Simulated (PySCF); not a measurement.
PySCF input (TPSSh/def2-TZVPD):

```python
from pyscf import gto, scf, dft

mol = gto.M(
    atom='''
    C    -1.57134258   -0.10320247    0.09732003
    C    -0.29556389   -0.64765176   -0.47487173
    C     0.93663436   -0.10155905   -0.18602622
    O     1.23429987    0.88461565    0.55435240
    H    -2.12889433   -0.82710984    0.71594699
    H    -1.32489634    0.74824106    0.73774572
    H    -2.28544814    0.25575555   -0.66347399
    H    -0.33558096   -1.50429711   -1.14280908
    H     1.78205344   -0.63503520   -0.70076135
    ''',
    basis='def2-tzvpd',
    charge=-1,
    spin=0,
    verbose=4,
)

mf = dft.RKS(mol, xc='tpssh').density_fit(auxbasis='def2-universal-jkfit')
mf.grids.level = 3
mf.conv_tol = 1e-9
mf.max_cycle = 100
mf.max_memory = 1500
mf.kernel()
if not mf.converged:
    mf = mf.newton()
    mf.kernel(mf.make_rdm1())
mf.analyze()
```

Output:

```
PySCF version 2.14.0

[INPUT] verbose = 4
[INPUT] num. atoms = 9
[INPUT] num. electrons = 32
[INPUT] charge = -1
[INPUT] spin (= nelec alpha-beta = 2S) = 0
[INPUT] symmetry False subgroup None
[INPUT] Mole.unit = angstrom
[INPUT] Symbol           X                Y                Z      unit          X                Y                Z       unit  Magmom
[INPUT]  1 C     -1.571342580000  -0.103202470000   0.097320030000 AA   -2.969407124067  -0.195024403679   0.183908203134 Bohr   0.0
[INPUT]  2 C     -0.295563890000  -0.647651760000  -0.474871730000 AA   -0.558534804411  -1.223884450493  -0.897377513998 Bohr   0.0
[INPUT]  3 C      0.936634360000  -0.101559050000  -0.186026220000 AA    1.769982419257  -0.191918789971  -0.351538607788 Bohr   0.0
[INPUT]  4 O      1.234299870000   0.884615650000   0.554352400000 AA    2.332488709886   1.671681304004   1.047574212495 Bohr   0.0
[INPUT]  5 H     -2.128894330000  -0.827109840000   0.715946990000 AA   -4.023027231839  -1.563011072533   1.352943730807 Bohr   0.0
[INPUT]  6 H     -1.324896340000   0.748241060000   0.737745720000 AA   -2.503691226039   1.413970678554   1.394137360370 Bohr   0.0
[INPUT]  7 H     -2.285448140000   0.255755550000  -0.663473990000 AA   -4.318871056497   0.483307944338  -1.253784131872 Bohr   0.0
[INPUT]  8 H     -0.335580960000  -1.504297110000  -1.142809080000 AA   -0.634156107019  -2.842709547875  -2.159596173866 Bohr   0.0
[INPUT]  9 H      1.782053440000  -0.635035200000  -0.700761350000 AA    3.367592940939  -1.200042607458  -1.324247030180 Bohr   0.0

nuclear repulsion = 109.751397413113
number of shells = 78
number of NR pGTOs = 266
number of NR cGTOs = 196
basis = def2-tzvpd
ecp = {}

******** <class 'pyscf.df.df_jk.DFRKS'> ********
method = DFRKS
initial guess = minao
damping factor = 0
level_shift factor = 0
DIIS = <class 'pyscf.scf.diis.CDIIS'>
diis_start_cycle = 1
diis_space = 8
diis_damp = 0
SCF conv_tol = 1e-09
SCF conv_tol_grad = None
SCF max_cycles = 100
direct_scf = False
XC library pyscf.dft.libxc version 7.1.2
    S. Lehtola, C. Steigemann, M. J. T. Oliveira, and M. A. L. Marques,  SoftwareX 7, 1–5 (2018)
XC functionals = tpssh
    V. N. Staroverov, G. E. Scuseria, J. Tao, and J. P. Perdew,  J. Chem. Phys. 119, 12129 (2003)
radial grids:
    Treutler-Ahlrichs [JCP 102, 346 (1995); DOI:10.1063/1.469408] (M4) radial grids

becke partition: Becke, JCP 88, 2547 (1988); DOI:10.1063/1.454033
pruning grids: <function nwchem_prune>
grids dens level: 3
symmetrized grids: False
atomic radii adjust function: <function treutler_atomic_radii_adjust>
small_rho_cutoff = 0
Set gradient conv threshold to 3.16228e-05
Initial guess from minao.
tot grids = 105480
******** <class 'pyscf.df.df.DF'> ********
auxbasis = def2-universal-jkfit
init E= -192.796119057988
  HOMO = -0.259711597418089  LUMO = -0.049931705477249  gap/eV = 5.70840
[...]
cycle= 12 E= -192.633617760331  delta_E= -1.69e-10  |g|= 3.73e-06  |ddm|= 0.000139
  HOMO = 0.0382732134039188  LUMO = 0.147592714576692  gap/eV = 2.97474
Extra cycle  E= -192.633617760321  delta_E= 1.02e-11  |g|= 7.78e-06  |ddm|= 2.34e-05
converged SCF energy = -192.633617760321
**** SCF Summaries ****
Total Energy =                        -192.633617760321101
Nuclear Repulsion Energy =             109.751397413113466
One-electron Energy =                 -485.062380343928737
Two-electron Energy =                  182.677365170494170
Two-electron Coulomb Energy =          209.644037666239882
DFT Exchange-Correlation Energy =      -26.966672495745712
HOMO-LUMO gap [eV] =                     2.974735145926187
**** MO energy ****
MO #1   energy= -18.7733539000032  occ= 2
MO #2   energy= -9.93374640592871  occ= 2
MO #3   energy= -9.92380037907606  occ= 2
MO #4   energy= -9.8708482942292   occ= 2
MO #5   energy= -0.731495356219657 occ= 2
MO #6   energy= -0.537944992417632 occ= 2
MO #7   energy= -0.436757012173004 occ= 2
MO #8   energy= -0.290562505892275 occ= 2
MO #9   energy= -0.249815948569953 occ= 2
MO #10  energy= -0.208267580679628 occ= 2
MO #11  energy= -0.176739628155081 occ= 2
MO #12  energy= -0.16168133447956  occ= 2
MO #13  energy= -0.127618482894935 occ= 2
MO #14  energy= -0.113054624941603 occ= 2
MO #15  energy= 0.00572002533149529 occ= 2
MO #16  energy= 0.0382732134039188 occ= 2
MO #17  energy= 0.147592714576692  occ= 0
MO #18  energy= 0.169126938810643  occ= 0
MO #19  energy= 0.17512623887361   occ= 0
MO #20  energy= 0.206394518231241  occ= 0
MO #21  energy= 0.208414229731954  occ= 0
MO #22  energy= 0.227242990532285  occ= 0
MO #23  energy= 0.228829792063988  occ= 0
MO #24  energy= 0.242748685359917  occ= 0
MO #25  energy= 0.246030756934368  occ= 0
MO #26  energy= 0.274332621061962  occ= 0
MO #27  energy= 0.282877769893482  occ= 0
MO #28  energy= 0.292606261993779  occ= 0
MO #29  energy= 0.301770601188585  occ= 0
MO #30  energy= 0.328580165273254  occ= 0
MO #31  energy= 0.333768980935213  occ= 0
MO #32  energy= 0.34917307581481   occ= 0
MO #33  energy= 0.351788787631904  occ= 0
MO #34  energy= 0.36176363597296   occ= 0
MO #35  energy= 0.379351318783929  occ= 0
MO #36  energy= 0.386090644846784  occ= 0
MO #37  energy= 0.403119624635739  occ= 0
MO #38  energy= 0.406053996004131  occ= 0
MO #39  energy= 0.426633047913255  occ= 0
MO #40  energy= 0.430378977364913  occ= 0
MO #41  energy= 0.432302896855812  occ= 0
MO #42  energy= 0.450446879019493  occ= 0
MO #43  energy= 0.452996241986769  occ= 0
MO #44  energy= 0.462265082536552  occ= 0
MO #45  energy= 0.473548214246633  occ= 0
MO #46  energy= 0.482733553419914  occ= 0
MO #47  energy= 0.48705874008617   occ= 0
MO #48  energy= 0.506289273485631  occ= 0
MO #49  energy= 0.506411443722145  occ= 0
MO #50  energy= 0.528380240844922  occ= 0
MO #51  energy= 0.53580946824265   occ= 0
MO #52  energy= 0.545574925329437  occ= 0
MO #53  energy= 0.555289293556578  occ= 0
MO #54  energy= 0.564637388886471  occ= 0
MO #55  energy= 0.579833666474348  occ= 0
MO #56  energy= 0.580122577308567  occ= 0
MO #57  energy= 0.596821155701751  occ= 0
MO #58  energy= 0.602840200461779  occ= 0
MO #59  energy= 0.614644800797883  occ= 0
MO #60  energy= 0.635754044654941  occ= 0
MO #61  energy= 0.646986678790423  occ= 0
MO #62  energy= 0.663362962166437  occ= 0
MO #63  energy= 0.666624408320655  occ= 0
MO #64  energy= 0.708394117682616  occ= 0
MO #65  energy= 0.735377416622527  occ= 0
MO #66  energy= 0.736184875888025  occ= 0
MO #67  energy= 0.751293129281009  occ= 0
MO #68  energy= 0.752553952656047  occ= 0
MO #69  energy= 0.761481642909034  occ= 0
MO #70  energy= 0.781017320814497  occ= 0
MO #71  energy= 0.78828710083065   occ= 0
MO #72  energy= 0.813621028757066  occ= 0
MO #73  energy= 0.828322502100019  occ= 0
MO #74  energy= 0.839566536053942  occ= 0
MO #75  energy= 0.846007336502343  occ= 0
MO #76  energy= 0.864429295846508  occ= 0
MO #77  energy= 0.864754472573847  occ= 0
MO #78  energy= 0.883281909396679  occ= 0
MO #79  energy= 0.899505213146719  occ= 0
MO #80  energy= 0.926601462328216  occ= 0
MO #81  energy= 0.936499032871384  occ= 0
MO #82  energy= 0.943443807563635  occ= 0
MO #83  energy= 0.962256537246861  occ= 0
MO #84  energy= 1.01665098345849   occ= 0
MO #85  energy= 1.01875345705863   occ= 0
MO #86  energy= 1.07864930212247   occ= 0
MO #87  energy= 1.08431893555249   occ= 0
MO #88  energy= 1.13565309252589   occ= 0
MO #89  energy= 1.15644585377056   occ= 0
MO #90  energy= 1.21453742160773   occ= 0
MO #91  energy= 1.23289793283055   occ= 0
MO #92  energy= 1.24024683643161   occ= 0
MO #93  energy= 1.29843642455365   occ= 0
MO #94  energy= 1.33459682807176   occ= 0
MO #95  energy= 1.36706963025905   occ= 0
MO #96  energy= 1.38234122339913   occ= 0
MO #97  energy= 1.44187513076727   occ= 0
MO #98  energy= 1.47981250236822   occ= 0
MO #99  energy= 1.51807331639712   occ= 0
MO #100 energy= 1.53325331367054   occ= 0
MO #101 energy= 1.59008689367382   occ= 0
MO #102 energy= 1.67475277415427   occ= 0
MO #103 energy= 1.76332910496755   occ= 0
MO #104 energy= 1.81015535678984   occ= 0
MO #105 energy= 1.82143007619035   occ= 0
MO #106 energy= 1.91725607175296   occ= 0
MO #107 energy= 1.93729591646023   occ= 0
[...]
```
